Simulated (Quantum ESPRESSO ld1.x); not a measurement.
The francium ion Fr+, 86 electrons, occupied as [Rn] (the NIST ground configuration). Calculated with ld1.x of Quantum ESPRESSO 7.5: non-relativistic Kohn-Sham, LDA (Slater exchange, VWN5 correlation), spin-unpolarised, spherical densities, point nucleus; relativity is left out, which matters for an element this heavy.

X-ray form factor f0, the Fourier transform of the density (f0(0) = 86):

| sin(theta)/lambda (1/angstrom) | f0 (electrons) |
|---|---|
| 0.05 | 84.764 |
| 0.1 | 81.486 |
| 0.15 | 77.131 |
| 0.2 | 72.593 |
| 0.25 | 68.351 |
| 0.3 | 64.519 |
| 0.4 | 57.794 |
| 0.5 | 51.877 |
| 0.6 | 46.669 |
| 0.8 | 38.414 |
| 1 | 32.256 |
| 1.25 | 26.096 |
| 1.5 | 21.264 |
| 2 | 15.499 |

The calculation behind this took 1 s (wall time) on one thread (processor not recorded).
